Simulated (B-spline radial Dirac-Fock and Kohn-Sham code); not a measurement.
These are calculated numbers from a B-spline atomic structure program; the model is Dirac-Fock (average of configuration) total-energy differences with a finite nucleus, the Breit interaction including its frequency dependence, and self-energy and vacuum-polarisation corrections. Free neutral atoms.

Question: Order these X-ray lines by photon energy, lowest first.
A. Pu Kβ3
B. Rn Kβ1
C. Re Kβ2'
D. Cf Kβ3
E. Np Kβ2''
F. Cm Kβ3

Answer: C (71220.5 eV), B (94854.8 eV), A (116223.7 eV), E (117326.1 eV), F (122282.7 eV), D (128581.0 eV).
